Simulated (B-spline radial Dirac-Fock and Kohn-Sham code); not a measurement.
X-ray form factors of francium in several charge states

Level of theory: relativistic Hartree-Fock (Dirac-Fock) wave functions, averaged over the configuration; a radial atomic solver.

Configurations: Fr⁷²⁺ [Ne] 3s2 3p3; Fr⁷⁴⁺ [Ne] 3s2 3p1; Fr⁷⁵⁺ [Ne] 3s2; Fr⁷⁸⁺ [He] 2s2 2p5; Fr⁷⁹⁺ [He] 2s2 2p4; Fr⁸⁰⁺ [He] 2s2 2p3. The first column is f₀ of Fr⁷²⁺, the others are differences from it.

```tsv
s (Å⁻¹)	Fr⁷²⁺	Δ Fr⁷⁴⁺	Δ Fr⁷⁵⁺	Δ Fr⁷⁸⁺	Δ Fr⁷⁹⁺	Δ Fr⁸⁰⁺
0	15.000	-2.000	-3.000	-6.000	-7.000	-8.000
0.05	14.997	-1.999	-2.999	-5.998	-6.997	-7.997
0.1	14.988	-1.996	-2.994	-5.990	-6.990	-7.990
0.15	14.973	-1.991	-2.987	-5.978	-6.977	-7.977
0.2	14.953	-1.985	-2.977	-5.961	-6.960	-7.959
0.25	14.927	-1.976	-2.964	-5.939	-6.938	-7.936
0.3	14.894	-1.965	-2.949	-5.913	-6.910	-7.908
0.35	14.857	-1.953	-2.930	-5.882	-6.878	-7.875
0.4	14.813	-1.939	-2.909	-5.846	-6.841	-7.837
0.45	14.764	-1.923	-2.886	-5.806	-6.800	-7.794
0.5	14.710	-1.905	-2.859	-5.761	-6.754	-7.747
0.6	14.586	-1.865	-2.799	-5.659	-6.649	-7.639
0.7	14.441	-1.819	-2.730	-5.541	-6.527	-7.513
0.8	14.278	-1.766	-2.652	-5.408	-6.390	-7.372
0.9	14.096	-1.708	-2.566	-5.262	-6.238	-7.215
1	13.899	-1.646	-2.473	-5.102	-6.073	-7.045
1.1	13.687	-1.579	-2.373	-4.932	-5.897	-6.863
1.2	13.462	-1.509	-2.268	-4.752	-5.711	-6.671
1.4	12.978	-1.360	-2.047	-4.371	-5.315	-6.261
1.6	12.462	-1.205	-1.815	-3.970	-4.898	-5.828
```

Values without a named source are computed, but for edge energies of neutral atoms, which are taken from tables.
